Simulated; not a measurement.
**Molecular dynamics of FH$_{13}$Si$_{5}$**

Input file:

```yaml
crystal:
  periodic: [false, false, false]
  atoms:
    - { symbol: Si, position_ang: [0.16154, -0.462425, -0.006133] }
    - { symbol: Si, position_ang: [0.038445, 0.228862, 2.620823] }
    - { symbol: H, position_ang: [-1.389112, 0.630889, 2.710036] }
    - { symbol: H, position_ang: [0.4065, -0.44849, 3.901238] }
    - { symbol: H, position_ang: [0.893891, 1.433545, 2.48055] }
    - { symbol: Si, position_ang: [2.321134, 0.036137, -0.765061] }
    - { symbol: H, position_ang: [3.098653, -1.194878, -1.058797] }
    - { symbol: H, position_ang: [2.212037, 0.857797, -2.002454] }
    - { symbol: H, position_ang: [3.040131, 0.830677, 0.26747] }
    - { symbol: Si, position_ang: [-1.105188, 1.542713, -0.248869] }
    - { symbol: H, position_ang: [-2.524473, 1.330128, 0.14513] }
    - { symbol: H, position_ang: [-0.576088, 2.721561, 0.487976] }
    - { symbol: H, position_ang: [-1.06726, 1.842022, -1.710352] }
    - { symbol: Si, position_ang: [-1.136147, -1.974375, -1.254709] }
    - { symbol: H, position_ang: [-2.190826, -2.534808, -0.367147] }
    - { symbol: H, position_ang: [-1.805024, -1.276406, -2.389048] }
    - { symbol: H, position_ang: [-0.31203, -3.091689, -1.784641] }
    - { symbol: F, position_ang: [0.735506, -2.140816, 0.976626] }
    - { symbol: H, position_ang: [0.453412, -1.252943, 1.711861] }
basis:
  gaussian: { orbitals: "6-31G*" }
hamiltonian:
  xc: b3lyp
  dispersion: d4
md:
  timestep: 0.5
  n_steps: 200
  ensemble: nve
  temperature: 100.0
  initial_velocities: maxwell_boltzmann
  seed: 3010
```

Launched with:

```bash
$ dft run input.yaml --threads 4 --pin off --max-ram 5120MiB --backend cpu --events-out ev --progress --plain --runs-dir out
```

It starts at the highest image of a converged band. Of that band: Neighbouring images differ by up to 2.5 eV, so the band resolves the path poorly. A vibrational analysis at the climbing image gives one clearly imaginary mode, 1136i cm⁻¹, and a faint second one (32i cm⁻¹) that may be numerical noise or a soft torsion: probably a first-order saddle point.

Output, in part (step lines, the closing report, with atoms numbered from 0):

```
md step     0: t =     0.00 fs  T =   100.0 K  F+E_penalty+E_count = -42315.96816445 eV  E_kin = 0.219742 eV  conserved = -42315.74842246 eV  (26 SCF iters)
md step     1: t =     0.50 fs  T =    98.9 K  F+E_penalty+E_count = -42315.96566434 eV  E_kin = 0.217267 eV  conserved = -42315.74839766 eV  (24 SCF iters)
md step     2: t =     1.00 fs  T =    95.7 K  F+E_penalty+E_count = -42315.95856956 eV  E_kin = 0.210239 eV  conserved = -42315.74833088 eV  (25 SCF iters)
md step     3: t =     1.50 fs  T =    90.9 K  F+E_penalty+E_count = -42315.94793195 eV  E_kin = 0.199698 eV  conserved = -42315.74823391 eV  (25 SCF iters)
md step     4: t =     2.00 fs  T =    85.2 K  F+E_penalty+E_count = -42315.93528474 eV  E_kin = 0.187162 eV  conserved = -42315.74812313 eV  (25 SCF iters)
md step     5: t =     2.50 fs  T =    79.3 K  F+E_penalty+E_count = -42315.92238126 eV  E_kin = 0.174364 eV  conserved = -42315.74801723 eV  (24 SCF iters)
md step     6: t =     3.00 fs  T =    74.2 K  F+E_penalty+E_count = -42315.91090149 eV  E_kin = 0.162968 eV  conserved = -42315.74793321 eV  (24 SCF iters)
md step     7: t =     3.50 fs  T =    70.2 K  F+E_penalty+E_count = -42315.90218000 eV  E_kin = 0.154295 eV  conserved = -42315.74788474 eV  (25 SCF iters)
[... lines left out ...]
Total energy: -42317.33968877 eV, -1555.1335498393 hartree
Atom 0 at    -0.111224     0.185094    -0.082196 Å, force    -0.181000     0.378720     0.586545 eV/Å
Atom 1 at     0.125827     0.115292     2.329069 Å, force     0.233728    -0.407620    -0.270580 eV/Å
Atom 2 at    -1.132303     0.211764     3.154145 Å, force     0.272864     0.102195    -0.218656 eV/Å
Atom 3 at     0.721870    -1.256194     2.611228 Å, force    -0.192646     0.319508    -0.027740 eV/Å
Atom 4 at     1.176798     1.102075     2.797573 Å, force    -0.455783    -0.200865    -0.132471 eV/Å
Atom 5 at     2.170065     0.092202    -0.610554 Å, force     0.365946     0.194597     0.725014 eV/Å
Atom 6 at     2.451958    -1.002752    -1.532951 Å, force     0.030715    -0.347202    -0.446236 eV/Å
Atom 7 at     2.811331     1.336039    -1.142010 Å, force    -0.102656    -0.074433     0.146011 eV/Å
Atom 8 at     2.814589    -0.326750     0.702722 Å, force    -0.062141     0.294889    -0.471380 eV/Å
Atom 9 at    -1.381337     2.109562    -0.714082 Å, force     0.127958    -0.321299    -0.046637 eV/Å
Atom 10 at    -2.825473     1.915452    -0.417666 Å, force    -0.026514    -0.131117     0.031763 eV/Å
Atom 11 at    -0.958109     3.295932     0.075666 Å, force     0.132178     0.034419    -0.056638 eV/Å
Atom 12 at    -1.272630     2.384199    -2.178450 Å, force     0.077297     0.029316     0.112232 eV/Å
Atom 13 at    -0.972293    -1.853541    -0.890351 Å, force     0.101655     0.427957    -0.132425 eV/Å
Atom 14 at    -1.616903    -2.573048     0.193812 Å, force    -0.459131    -0.323417     0.498998 eV/Å
Atom 15 at    -1.967380    -1.560061    -1.966624 Å, force     0.107997    -0.153109     0.014086 eV/Å
Atom 16 at     0.126211    -2.723830    -1.350332 Å, force     0.100602    -0.006860    -0.249410 eV/Å
Atom 17 at     1.347794    -3.899510     1.410309 Å, force     0.408007    -0.380800    -0.727266 eV/Å
Atom 18 at     0.872719    -3.407527     2.024116 Å, force    -0.479077     0.565122     0.664787 eV/Å
Dipole moment:    -0.246401     0.271205     0.081312 e Å
```

The steps, from the saved trajectory:

| time (fs) | T (K) | potential energy less start (eV) | conserved less start (meV/atom) |
| --- | --- | --- | --- |
| 0 | 100 | 0.000 | 0.00 |
| 3 | 74 | 0.057 | 0.03 |
| 6 | 72 | 0.063 | 0.01 |
| 9 | 67 | 0.072 | 0.01 |
| 12 | 67 | 0.074 | 0.03 |
| 15 | 115 | -0.032 | 0.00 |
| 18 | 135 | -0.076 | 0.03 |
| 21 | 193 | -0.204 | 0.01 |
| 24 | 242 | -0.311 | 0.02 |
| 27 | 309 | -0.459 | 0.02 |
| 30 | 408 | -0.677 | 0.00 |
| 33 | 466 | -0.804 | 0.03 |
| 36 | 535 | -0.956 | -0.01 |
| 39 | 551 | -0.991 | 0.00 |
| 42 | 541 | -0.968 | 0.03 |
| 45 | 568 | -1.029 | 0.00 |
| 48 | 579 | -1.052 | 0.01 |
| 51 | 625 | -1.153 | 0.01 |
| 54 | 651 | -1.211 | 0.02 |
| 57 | 673 | -1.260 | 0.00 |
| 60 | 709 | -1.338 | -0.01 |
| 63 | 712 | -1.345 | 0.03 |
| 66 | 753 | -1.435 | -0.01 |
| 69 | 749 | -1.426 | -0.01 |
| 72 | 714 | -1.348 | 0.02 |
| 75 | 686 | -1.287 | 0.01 |
| 78 | 634 | -1.173 | 0.02 |
| 81 | 633 | -1.172 | 0.00 |
| 84 | 626 | -1.156 | 0.03 |
| 87 | 642 | -1.191 | 0.02 |
| 90 | 682 | -1.279 | -0.01 |
| 93 | 684 | -1.282 | 0.03 |
| 96 | 720 | -1.361 | 0.01 |
| 99 | 733 | -1.392 | -0.01 |

All steps were run. The conserved energy stayed within 0.035 meV per atom of its start (net change 0.016 meV per atom), so the integration is sound. The kinetic energy rose, since the run started high on the potential surface and went downhill. It ends in pieces (FH + H12Si5), so much of that is their flight and rotation, not heat. A run of 0.1 ps of so small a system gives no equilibrium averages. The orbitals stay closed-shell, which can raise the energy where a bond breaks towards radicals; this wasn't checked here.

Between its relaxed ends the band would form Si1–F18, Si2–H19 and break Si1–Si2, F18–H19. These pairs go: Si1–F18 2.03 → 4.59 Å, Si2–H19 1.79 → 3.61 Å, Si1–Si2 2.72 → 2.42 Å, F18–H19 1.19 → 0.92 Å. In the last frame they stand as before the step (other bonds may differ from the relaxed reactants and products). It ends as FH + H12Si5. Pairs count as bonded within 1.25 times the sum of covalent radii (0.12 Å more for H–H).

Last frame:

```xyz
19
Properties=species:S:1:pos:R:3
Si -0.111 0.185 -0.082
Si 0.126 0.115 2.329
H -1.132 0.212 3.154
H 0.722 -1.256 2.611
H 1.177 1.102 2.798
Si 2.170 0.092 -0.611
H 2.452 -1.003 -1.533
H 2.811 1.336 -1.142
H 2.815 -0.327 0.703
Si -1.381 2.110 -0.714
H -2.825 1.915 -0.418
H -0.958 3.296 0.076
H -1.273 2.384 -2.179
Si -0.972 -1.853 -0.890
H -1.617 -2.573 0.194
H -1.967 -1.560 -1.967
H 0.126 -2.724 -1.350
F 1.348 -3.900 1.410
H 0.873 -3.408 2.024
```

Time of the run: 9.7 min on 4 threads of Intel(R) Xeon(R) 6975P-C (Granite Rapids) (shared host), peak memory 0.45 GiB.
